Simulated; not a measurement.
Reactions of `CCOB(F)Cl`.

Program: an electronic-structure code. Geometries: PBE0-D4/def2-TZVP. ΔE: electronic, gas phase. CBS: MP2 limit from def2 TZ/QZ plus the TZ coupled-cluster correction, frozen cores. This one scheme is used for every species. DFT in def2-TZVPP. B3LYP here is the variant with VWN-RPA as its local correlation; programs differ in this. No spin–orbit coupling; open shells (•) take unrestricted orbitals. For Br outer-core shells are correlated without core-valence functions, which leaves a few kJ/mol of doubt a bond. Scalar relativity is left out up to krypton. One conformer a species, not always the lowest.

```
                                                                      reaction  CCSD(T)/CBS(def2) (kcal/mol)
                                 `CCOB(F)Cl` + `C=CC` → `C=C(C)B(F)Cl` + `CCO`                             ?
                                        `CCOB(F)Cl` + HBr → `FB(Cl)Br` + `CCO`                             ?
                     `CCOB(F)Cl` + `CC1C[SiH2]1` → `CCOB(C)Cl` + `FC1C[SiH2]1`                          44.0
                                         `CCOB(F)Cl` + CH₄ → `CCOB(C)Cl` + H–F                          29.6
                                              `CCOB(F)Cl` + H₂ → `CCOBF` + HCl                          14.3
                     `CCOB(F)Cl` + `BP[SiH](C)F` → `BPB(F)Cl` + `CCO[SiH](C)F`                           6.8
                                 `CCOB(F)Cl` + `CNBCl` → `CCOBF` + `CNB(Cl)Cl`                             ?
`CCOB(F)Cl` + `[OH][Al]([F])[O][SiH3]` → `C[O][Al]([F])[O][SiH3]` + `COB(F)Cl`                          18.6
                                            `CCOB(F)Cl` → `F[B]Cl`• + `CC[O]`•                         145.1
                                          `CCOB(F)Cl` + H–F → `CCOB(F)F` + HCl                         -12.9
```

Q: Fill in the missing values. (An estimate is asked.)

A: Computed: `CCOB(F)Cl` + `C=CC` → `C=C(C)B(F)Cl` + `CCO`: +27.7 kcal/mol; `CCOB(F)Cl` + HBr → `FB(Cl)Br` + `CCO`: +17.9 kcal/mol; `CCOB(F)Cl` + `CNBCl` → `CCOBF` + `CNB(Cl)Cl`: +1.2 kcal/mol.

Largest T1 diagnostic: 0.018, for `CC[O]`•.

Wall times of runs on species here (2 to 15 atoms): PBE0-D4/def2-TZVPP single point (25 runs), 0.05 to 12 s each on 2 to 4 threads, plus one NVIDIA H100 GPU for 3 of the runs; PBE0-D4/def2-TZVP relaxation (25 runs), 0.15 s to 2.5 min each on 2 to 4 threads, plus one NVIDIA H100 GPU for 3 of the runs; CCSD(T)/def2-TZVPP single point (25 runs), 0.1 s to 9.5 min each on 2 to 4 threads, plus one NVIDIA H100 GPU for 3 of the runs; PBE0-D4/def2-TZVP vibrational analysis (22 runs), 0.15 s to 4.2 min each on 2 to 4 threads. They ran on various AMD EPYC, Arm Neoverse and Intel Xeon processors (where recorded). Some hosts and some GPUs were shared, so the times are rough. The program was a development build.
